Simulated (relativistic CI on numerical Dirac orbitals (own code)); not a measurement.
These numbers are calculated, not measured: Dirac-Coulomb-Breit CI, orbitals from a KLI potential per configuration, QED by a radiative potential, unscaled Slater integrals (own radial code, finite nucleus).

The strongest absorption lines from the ground level of an ion, among the configurations computed and to levels below about 17100 eV (vacuum wavelength in Å, gf): 0.9697 (0.037), 1.0094 (0.072), 1.2845 (0.076), 1.4351 (0.27), 1.9359 (8.8e-05), 3.6079 (0.00011), 4.4119 (1.1), 42.753 (0.039).

(1) Which ion is it?
A. Hs⁹⁶⁺
B. Lv¹⁰⁴⁺
C. Fm⁸⁸⁺
D. Hs⁹⁸⁺

## Answers

(1) A. Hs⁹⁶⁺ has 12 electrons and the ground level 3s² ¹S0; the strongest line goes to 3s3p ¹P°1. The pattern of lines fixes the number of electrons, and along that sequence the line energies rise steadily with the charge (about as its square where n changes within one kind of shell, about linearly where n is kept but much faster in heavy ions where fine structure, which grows about as Z⁴, sets the gap, and irregularly where shells cross), which fixes Z. Configurations outside the model, such as inner-shell arrays, can give stronger lines. At this charge energies of transitions that change n are usually good to better than 1 %, and those within a shell (Δn = 0) to a few per cent.

LS names give the leading component of a level, which can be under half, so a name can repeat, a term be missing and a line seem to break the LS rules.

Timing: the run behind this needed 0.45 s (wall time) on one thread (processor not recorded).
